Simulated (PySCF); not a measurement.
Two-component Hartree-Fock for Lr⁵⁸⁺ (lawrencium, charge +58)

Start: [Kr] 4d9; 4d3/2 filled at m_j = -3/2, -1/2, +1/2, +3/2; 4d5/2 filled at m_j = -3/2, -1/2, +1/2, +3/2, +5/2. Calculated with PySCF 2.14 in an even-tempered Gaussian basis (16 s from 9.9 bohr⁻², ratio 2.8; 14 p from 13 bohr⁻², ratio 2.8; 9 d from 13 bohr⁻², ratio 2.8; 3 f from 54 bohr⁻², ratio 3): generalised Hartree-Fock with the X2C-1e Hamiltonian and a Gaussian nucleus; one run each with spin-orbit coupling (SO) switched off, then screened by Boettger's factors.

```tsv
spinor shell	electrons	ε, spin-free (eV)	ε, screened SO (eV)	weight of nominal j (screened SO)	rms radius, screened SO (bohr)
1s1/2	2	-157217.2	-157048.6	1.000	0.0127
2s1/2	2	-33488.3	-33433.9	1.000	0.0517
2p1/2	2	-27294.6	-32456.0	1.000	0.0428
2p3/2	4	-27294.6	-25638.7	1.000	0.0538
3s1/2	2	-11117.7	-11099.3	1.000	0.132
3p1/2	2	-9407.5	-10656.4	1.000	0.124
3p3/2	4	-9407.5	-8988.3	1.000	0.145
3d3/2	4	-8151.1	-8335.1	1.000	0.125
3d5/2	6	-8151.1	-8018.0	1.000	0.130
4s1/2	2	-4977.7	-4971.3	1.000	0.273
4p1/2	2	-4359.7	-4772.7	1.000	0.269
4p3/2	4	-4359.7	-4218.5	1.000	0.307
4d3/2	4	-3869.7	-3930.0	0.999	0.289
4d5/2	5	-3869.7	-3825.4	1.000	0.298
```

| quantity | spin-free | screened SO |
| --- | --- | --- |
| E (hartree) | -34923.86170 | -35117.54589 |
| M_J | 5/2 | 5/2 |
| ⟨J²⟩ | 8.750 | 8.750 |
| ⟨L²⟩ | 6.000 | 6.409 |
| ⟨S²⟩ | 0.750 | 1.160 |

Each row is a mean over spinors that exchange with the open shell spreads, by up to 21.430 eV (4p3/2).

Breit and QED terms are absent; they matter most for the inner s and p1/2 levels.

Densities and radii are taken from the X2C orbitals without a picture-change correction, which distorts them close to the nucleus.

Without spin-orbit coupling the j labels of p, d and f shells carry no meaning; the spin-free column gives the mean over the occupied spinors of each nl shell.

Cost: two timed runs behind this needed 8.7 s of wall time each, on one thread of Arm Neoverse V1. The hosts were shared with other jobs. Work shared with other runs, such as the integrals, isn't counted.
